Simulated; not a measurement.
The same group exchange along the group F, Cl, I.

Calculated with an electronic-structure code (gas phase, PBE0-D4/def2-TZVP geometries, no zero-point term in ΔE). CCSD(T)/CBS is the MP2 limit (def2-TZVPP, def2-QZVPP) plus CCSD(T) − MP2 in def2-TZVPP, frozen cores. This one scheme is used for every species. Functionals use def2-TZVPP. B3LYP here is the variant with VWN-RPA as its local correlation; programs differ in this. Elements past krypton have def2 core potentials. For I outer-core shells are correlated without core-valence functions, which leaves a few kJ/mol of doubt a bond. One conformer a species, not always the lowest.

```tsv
reaction	B3LYP-D4 (eV)	PBE0-D4 (eV)	PBE-D4 (eV)	CCSD(T)/CBS(def2) (eV)
`F[SiH]1CS1` + `CCF` → `C1[SiH2]S1` + `FCCF`	2.25	2.20	2.16	2.32
`Cl[SiH]1CS1` + `CCCl` → `C1[SiH2]S1` + `ClCCCl`	1.65	1.65	1.61	1.64
`I[SiH]1CS1` + `CCI` → `C1[SiH2]S1` + `ICCI`	1.29	1.36	1.31	1.29
```

Largest T1 diagnostic: 0.012, for `F[SiH]1CS1`.

Wall-clock times of runs on species here: PBE0-D4/def2-TZVP vibrational analysis (9 runs), 30 s to 4.6 min each. They ran on 2 to 4 threads of various AMD EPYC, Arm Neoverse and Intel Xeon processors (where recorded). Some shared hosts; development build.
